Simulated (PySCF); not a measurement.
Identify the unknown among the candidates.

All candidates are C4H11OPSi2.

- Dipole: 2.18 D [PBE0/pcSseg-1]
- Rotational structure: rotational constants A, B, C: 1.660, 0.511, 0.423 GHz [GFN2-xTB]
- 13C NMR: chemical shifts (computed TMS as zero) by class: 197.5 (1 C), 150.6 (1 C), 149.5 (1 C), 33.7 (1 C) ppm [GIAO PBE0/pcSseg-1]
- NMR, other nuclei: isotropic shieldings of nuclei other than C and H, by class: -310 (1 O), 405 (1 Si), 459 (1 Si), 609 (1 P) ppm [GIAO PBE0/pcSseg-1]
- 1H NMR: chemical shifts (computed TMS as zero) by class: 7.59 (1 H), 6.93 (1 H), 4.70 (1 H), 3.62 (3 H), 2.26 (3 H), 1.09 (2 H) ppm [GIAO PBE0/pcSseg-1]

The electronic properties come from PySCF, for the isolated species, density fitting. Levels stand in brackets. The structure is a single GFN2-xTB conformer in the gas phase; no vibrational or solvent corrections. NMR classes are plain means over equivalent atoms (diastereotopic ones count apart unless rotation or inversion swaps them), as if these changed places fast.

**Question.** Which candidate is it?
A. `CC(=O)/C=C/[Si@H]([SiH3])P`
B. `C#C[SiH2][Si@@H](P)OCC`
C. `C=C[SiH2][Si@@](C)(P)C=O`
D. `C=C[C@@H]([SiH2]P)[SiH2]C=O`

**Answer.** A. It is `CC(=O)/C=C/[Si@H]([SiH3])P`. Numbering: `[CH3:1][C:2](=[O:3])/[CH:4]=[CH:5]/[Si@H:6]([SiH3:7])[PH2:8]`. 4 carbons fall into 4 classes; from least to most shielded: ketone carbonyl carbon [C2] (197.5 ppm), alkene CH carbon [C4] (150.6 ppm), alkene CH carbon [C5] (149.5 ppm), methyl carbon next to a carbonyl [C1] (33.7 ppm). Hydrogen classes from least to most shielded: 1 H on an alkene CH carbon, C5 (7.59 ppm), 1 H on an alkene CH carbon, C4 (6.93 ppm), 1 H on an SiH silicon, Si6 (4.70 ppm), 3 H on an SiH3 silicon, Si7 (3.62 ppm), 3 H on a methyl carbon next to a carbonyl, C1 (2.26 ppm), 2 H on a three-coordinate phosphorus, P8 (1.09 ppm). The other shieldings belong to: -310 ppm, ketone oxygen [O3]; 405 ppm, SiH silicon [Si6]; 459 ppm, SiH3 silicon [Si7]; 609 ppm, three-coordinate phosphorus [P8]. The optimised geometry has point group C1 and is an asymmetric top.

The others, at the same levels:
- `C=C[C@@H]([SiH2]P)[SiH2]C=O` fails: its computed 13C shifts are 247.8 (1 C), 141.4 (1 C), 121.4 (1 C), 20.4 (1 C) ppm, 1H shifts are 12.99 (1 H), 5.68 (1 H), 5.43 (1 H), 5.24 (1 H), 4.86 (1 H), 4.72 (1 H), 4.59 (1 H), 3.99 (1 H), 1.96 (1 H), 1.36 (2 H) ppm and rotational constant A is 1.163 GHz (against 1.660 GHz).
- `C=C[SiH2][Si@@](C)(P)C=O` fails: its computed 13C shifts are 250.7 (1 C), 144.0 (1 C), 138.0 (1 C), -2.9 (1 C) ppm, 1H shifts are 12.35 (1 H), 6.43 (1 H), 6.30 (1 H), 6.21 (1 H), 4.36 (1 H), 4.32 (1 H), 0.95 (2 H), 0.54 (3 H) ppm and rotational constant A is 1.243 GHz (against 1.660 GHz).
- `C#C[SiH2][Si@@H](P)OCC` fails: its computed 13C shifts are 105.6 (1 C), 84.1 (1 C), 63.6 (1 C), 20.7 (1 C) ppm, 1H shifts are 5.95 (1 H), 4.47 (1 H), 4.33 (1 H), 4.00 (1 H), 3.82 (1 H), 1.82 (1 H), 1.18 (3 H), 1.00 (2 H) ppm and rotational constant A is 1.731 GHz (against 1.660 GHz).

Each candidate is one conformer, not necessarily the lowest. The conformers computed, where there is a choice (atom-mapped SMILES and torsion angles):
- `[CH3:1][C:2](=[O:3])/[CH:4]=[CH:5]/[Si@H:6]([SiH3:7])[PH2:8]`: C1–C2–C4–C5 170°, C4–C5–Si6–Si7 -154°, H–P8–Si6–C5 160°, H–P8–Si6–C5 67°
- `[CH2:1]=[CH:2][SiH2:3][Si@@:4]([CH3:5])([PH2:6])[CH:7]=[O:8]`: C1–C2–Si3–Si4 -103°, C2–Si3–Si4–C5 -86°, Si3–Si4–C7–O8 2°, H–P6–Si4–Si3 41°, H–P6–Si4–Si3 -52°
- `[CH:1]#[C:2][SiH2:3][Si@@H:4]([PH2:5])[O:6][CH2:7][CH3:8]`: C2–Si3–Si4–P5 70°, Si3–Si4–O6–C7 -166°, Si4–O6–C7–C8 151°, H–P5–Si4–Si3 -57°, H–P5–Si4–Si3 36°

The conformers of `C=C[C@@H]([SiH2]P)[SiH2]C=O` aren't listed.

Timing: 4 timed runs behind this (PBE0/pcSseg-1 NMR shielding; inputs of 19 atoms) took 50 s to 2.3 min of wall time each, on one thread of various Arm Neoverse and Intel Xeon processors. The hosts were shared, so the times are rough.
